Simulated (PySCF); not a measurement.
## Telling isomers of C4H3F3O2 apart by NMR

Calculated, not measured (PySCF 2.14.0 with density-fitted response routines): J: B3LYP/pcJ-1 (spin–dipole term left out of most H,H and C,H couplings), shieldings: GIAO PBE0/pcSseg-1, coordinates at the GFN2-xTB level. One averaged value for each set of equivalent atoms, one conformer, isolated molecule, no relativistic terms.

References, each an isolated molecule treated in the same way: $^{1}$H, $^{13}$C vs TMS. Multiplet labels drop J under 1 Hz and among equivalent protons, and merge close values. Unscaled 3J(H,H) run several per cent high. Splittings of carbon signals by F and P are missing where no couplings were computed. Where no couplings were computed, multiplicities follow the n + 1 count of equivalent neighbours, and m marks all less simple cases (inequivalent or close neighbours, rings, F or P nearby). One-bond C–F couplings are unscaled and too large by tens of Hz. Acid and N–H amide carbonyl carbons lie up to 10 ppm further downfield in solution (hydrogen bonding). Shifts are as computed. Against solution values, carbons near 30 ppm lie about +3 ppm off and those near 130 ppm about +5 ppm. Of 1211 compounds with measured shifts, 218 miss one by over three times the rms of a fit or turn the order of signals round; such compounds aren't used in these exercises. OH and NH positions are gas-phase values without hydrogen bonding to other molecules.

(1) Tabulate the signals of `O=C1C[C@H](C(F)(F)F)O1`, `O=C1CO[C@@H]1C(F)(F)F`, `O=COCC(F)=C(F)F`, `C=C(C(=O)O)C(F)(F)F` and their relative energies.

(2) What is the quickest way to tell O=C1CO[C@@H]1C(F)(F)F from C=C(C(=O)O)C(F)(F)F?

(3) What is the quickest way to tell O=COCC(F)=C(F)F from C=C(C(=O)O)C(F)(F)F?

(4) What is the quickest way to tell O=C1CO[C@@H]1C(F)(F)F from O=COCC(F)=C(F)F?

Answers

(1) 
```tsv
SMILES	carbon types	δC	δH	E rel. (kcal/mol)
O=C1C[C@H](C(F)(F)F)O1	2×C 1×CH 1×CH2	168.4, 132.5, 68.0, 45.3	4.51 (m, 1H), 3.63 (m, 1H), 3.61 (m, 1H)	2.4
O=C1CO[C@@H]1C(F)(F)F	2×C 1×CH 1×CH2	200.9, 130.9, 102.9, 96.2	5.80 (m, 1H), 5.65 (m, 1H), 5.51 (m, 1H)	28.3
O=COCC(F)=C(F)F	2×C 1×CH 1×CH2	168.2, 165.3, 134.1, 62.5	8.08 (s, 1H), 5.02 (m, 2H)	35.1
C=C(C(=O)O)C(F)(F)F	3×C 1×CH2	164.9, 141.6, 139.1, 130.5	7.16 (m, 1H), 7.00 (m, 1H), 6.27 (br s, 1H)	0.0
```

Energies are electronic energies at PBE0/pcSseg-1 on these geometries, without zero-point or thermal terms, each for the one conformer computed, which needn't be the lowest.

(2) Both give the same number of carbon signals, but DEPT or the intensities differ. The first has an sp3 CH bonded to O, α to a carbonyl at 102.9 ppm, the second a β carbon of a C=C–C=O unit (CH2) at 141.6 ppm. Their most deshielded carbons lie at 200.9 and 164.9 ppm. In the proton spectra the most deshielded non-exchanging signals are 5.80 (m, 1H) and 7.16 (m, 1H).

(3) Both give the same number of carbon signals, but DEPT or the intensities differ. The first has an ester carbonyl carbon (CH) at 165.3 ppm, the second a β carbon of a C=C–C=O unit (CH2) at 141.6 ppm. Their most deshielded carbons lie at 168.2 and 164.9 ppm. In the proton spectra the most deshielded non-exchanging signals are 8.08 (s, 1H) and 7.16 (m, 1H).

(4) Both give the same number of carbon signals, with the same numbers of each carbon type, so the positions decide. The first has an sp3 CH bonded to O, α to a carbonyl at 102.9 ppm, the second an ester carbonyl carbon (CH) at 165.3 ppm. Their most deshielded carbons lie at 200.9 and 168.2 ppm. In the proton spectra the most deshielded non-exchanging signals are 5.80 (m, 1H) and 8.08 (s, 1H).

Wall time of the runs with 12 atoms in the input: PBE0/pcSseg-1 NMR shielding (4 runs), 15 to 37 s each; B3LYP/pcJ-1 indirect spin-spin coupling, 65 s. They ran on one thread of Arm Neoverse V2 or Intel Xeon 6975P-C (where recorded). The times give a sense of scale, and aren't a controlled comparison. Some hosts were shared with other jobs.
